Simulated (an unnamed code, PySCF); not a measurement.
C₄H₁₀N, SMILES CC(C)(C)[NH], multiplicity 2. Atoms are numbered in the order given.

```xyz
15

C      0.1483     1.2385    -0.8866
C      0.0007     0.0419     0.0787
C      0.5547    -1.2358    -0.5891
C     -1.4740    -0.1547     0.4573
N      0.7525     0.3111     1.2907
H     -0.4530     1.0748    -1.7950
H     -0.1968     2.1679    -0.4082
H      1.1986     1.3749    -1.1915
H      0.5016    -2.0899     0.1032
H     -0.0321    -1.4839    -1.4879
H      1.6055    -1.1008    -0.8930
H     -1.5770    -0.9942     1.1616
H     -1.8632     0.7481     0.9519
H     -2.0923    -0.3630    -0.4300
H      1.7347     0.4366     0.9919
```
Charge 0, spin multiplicity 2.

The structure is a stationary point at B3LYP-D3(BJ)/def2-SVP. The isomer is the one that the SMILES or the coordinates give; other isomers of the formula were not compared. The values are those of a single conformer.

Two levels are set side by side: PBE-D3(BJ)/def2-SVP (unnamed code) and B3LYP-D3(BJ)/def2-SVP (unnamed code). Each level has its own optimised geometry; the coordinates shown are those of the second. Frequencies come from the Hessian of PySCF at each geometry. Differences are taken from unrounded values.

```tsv
quantity	B3LYP-D3(BJ)
mean bond length (Å)	1.216
bond C1–C2 (Å)	1.544
bond C2–C3 (Å)	1.544
bond C2–C4 (Å)	1.535
bond C2–N5 (Å)	1.451
bond C1–H6 (Å)	1.102
bond C1–H7 (Å)	1.101
bond C1–H8 (Å)	1.102
bond C3–H9 (Å)	1.101
bond C3–H10 (Å)	1.102
bond C3–H11 (Å)	1.102
bond C4–H12 (Å)	1.101
bond C4–H13 (Å)	1.101
bond C4–H14 (Å)	1.101
bond N5–H15 (Å)	1.034
highest harmonic wavenumber (cm⁻¹)	3354
mean harmonic wavenumber (cm⁻¹)	1500
zero-point energy (kcal/mol)	83.64
```

What does PBE-D3(BJ) give, and how far is it from B3LYP-D3(BJ)? (Estimate from the structure and the level; the computed values follow.)


```json
[
 {"quantity": "mean bond length (Å)", "PBE-D3(BJ)": "1.222", "PBE-D3(BJ) minus B3LYP-D3(BJ)": "0.006"},
 {"quantity": "bond C1–C2 (Å)", "PBE-D3(BJ)": "1.549", "PBE-D3(BJ) minus B3LYP-D3(BJ)": "0.004"},
 {"quantity": "bond C2–C3 (Å)", "PBE-D3(BJ)": "1.549", "PBE-D3(BJ) minus B3LYP-D3(BJ)": "0.004"},
 {"quantity": "bond C2–C4 (Å)", "PBE-D3(BJ)": "1.538", "PBE-D3(BJ) minus B3LYP-D3(BJ)": "0.003"},
 {"quantity": "bond C2–N5 (Å)", "PBE-D3(BJ)": "1.452", "PBE-D3(BJ) minus B3LYP-D3(BJ)": "0.000"},
 {"quantity": "bond C1–H6 (Å)", "PBE-D3(BJ)": "1.110", "PBE-D3(BJ) minus B3LYP-D3(BJ)": "0.008"},
 {"quantity": "bond C1–H7 (Å)", "PBE-D3(BJ)": "1.108", "PBE-D3(BJ) minus B3LYP-D3(BJ)": "0.007"},
 {"quantity": "bond C1–H8 (Å)", "PBE-D3(BJ)": "1.110", "PBE-D3(BJ) minus B3LYP-D3(BJ)": "0.008"},
 {"quantity": "bond C3–H9 (Å)", "PBE-D3(BJ)": "1.108", "PBE-D3(BJ) minus B3LYP-D3(BJ)": "0.007"},
 {"quantity": "bond C3–H10 (Å)", "PBE-D3(BJ)": "1.110", "PBE-D3(BJ) minus B3LYP-D3(BJ)": "0.008"},
 {"quantity": "bond C3–H11 (Å)", "PBE-D3(BJ)": "1.110", "PBE-D3(BJ) minus B3LYP-D3(BJ)": "0.008"},
 {"quantity": "bond C4–H12 (Å)", "PBE-D3(BJ)": "1.108", "PBE-D3(BJ) minus B3LYP-D3(BJ)": "0.007"},
 {"quantity": "bond C4–H13 (Å)", "PBE-D3(BJ)": "1.108", "PBE-D3(BJ) minus B3LYP-D3(BJ)": "0.007"},
 {"quantity": "bond C4–H14 (Å)", "PBE-D3(BJ)": "1.109", "PBE-D3(BJ) minus B3LYP-D3(BJ)": "0.007"},
 {"quantity": "bond N5–H15 (Å)", "PBE-D3(BJ)": "1.044", "PBE-D3(BJ) minus B3LYP-D3(BJ)": "0.010"},
 {"quantity": "highest harmonic wavenumber (cm⁻¹)", "PBE-D3(BJ)": "3257", "PBE-D3(BJ) minus B3LYP-D3(BJ)": "-97"},
 {"quantity": "mean harmonic wavenumber (cm⁻¹)", "PBE-D3(BJ)": "1460", "PBE-D3(BJ) minus B3LYP-D3(BJ)": "-40"},
 {"quantity": "zero-point energy (kcal/mol)", "PBE-D3(BJ)": "81.40", "PBE-D3(BJ) minus B3LYP-D3(BJ)": "-2.23"}
]
```

Exact exchange shortens and stiffens bonds; PBE has none. Differences between two approximate levels are no errors against the true value.
